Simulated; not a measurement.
Values are calculated unless marked as measured or tabulated.
The neptunium ion Np10+, configuration [Hg] 5f1 6p2.

Level of theory: scalar-relativistic Kohn-Sham, r2SCAN, spin-polarised, spherical densities, finite nucleus; open shells are filled with parallel spins first (spin-orbit coupling, left out, can overturn this in heavy ions); meta-GGA in the generalised Kohn-Sham scheme; Fermi nuclear charge, rms radius 5.7436 fm (a radial shooting solver on a logarithmic mesh with Libxc functionals).

Energy parts (eV):
| part | energy |
|---|---|
| total | -781727.05 |
| kinetic | 922459.77 |
| electron-nucleus | -1969244.29 |
| Hartree | 278012.46 |
| exchange-correlation | -12955.00 |

Orbitals (lengths in bohr, moments of r in powers of bohr; r(max) is where P^2 peaks):
| orbital | occ. | eigenvalue (eV) | r(max) |
|---|---|---|---|
| 1s up | 1 | -119306.7 | 0.007970 |
| 1s down | 1 | -119306.5 | 0.007970 |
| 2s up | 1 | -22559.46 | 0.04750 |
| 2s down | 1 | -22559.43 | 0.04750 |
| 2p up | 3 | -18706.25 | 0.04070 |
| 2p down | 3 | -18706.14 | 0.04070 |
| 3s up | 1 | -5843.621 | 0.1344 |
| 3s down | 1 | -5843.346 | 0.1344 |
| 3p up | 3 | -4772.909 | 0.1374 |
| 3p down | 3 | -4772.605 | 0.1374 |
| 3d up | 5 | -3854.552 | 0.1126 |
| 3d down | 5 | -3854.293 | 0.1126 |
| 4s up | 1 | -1617.949 | 0.2993 |
| 4s down | 1 | -1617.674 | 0.2993 |
| 4p up | 3 | -1266.883 | 0.3201 |
| 4p down | 3 | -1266.642 | 0.3201 |
| 4d up | 5 | -916.3337 | 0.3231 |
| 4d down | 5 | -916.0523 | 0.3232 |
| 4f up | 7 | -547.5662 | 0.2808 |
| 4f down | 7 | -547.1809 | 0.2808 |
| 5s up | 1 | -475.2600 | 0.6206 |
| 5s down | 1 | -474.1876 | 0.6205 |
| 5p up | 3 | -365.4207 | 0.6877 |
| 5p down | 3 | -364.2521 | 0.6877 |
| 5d up | 5 | -248.6230 | 0.7712 |
| 5d down | 5 | -247.0759 | 0.7706 |
| 5f up | 1 | -137.8580 | 0.9443 |
| 5f down | 0 | -135.0861 | 0.9343 |
| 6s up | 1 | -180.5929 | 1.262 |
| 6s down | 1 | -176.0802 | 1.253 |
| 6p up | 2 | -146.7136 | 1.435 |
| 6p down | 0 | -141.5995 | 1.430 |

The highest occupied level is 5f up at -137.86 eV. The configuration is held as typed, so some empty levels lie below it. The density falls to 0.001 e/bohr^3 at r = 2.72 bohr. The electron density at the nucleus is 7.465e+06 e/bohr^3 (large components only). For comparison, the ionisation energy in NIST's Atomic Spectra Database is 151 eV (theoretical). In exact Kohn-Sham theory the highest level is minus the ionisation energy; the functional's error, spin-orbit coupling or QED terms that a run lacks, the filling of open shells and the uncertainty of a tabulated value can all part the two.

The calculation behind this took 0.38 s of wall time on one thread (processor not recorded).
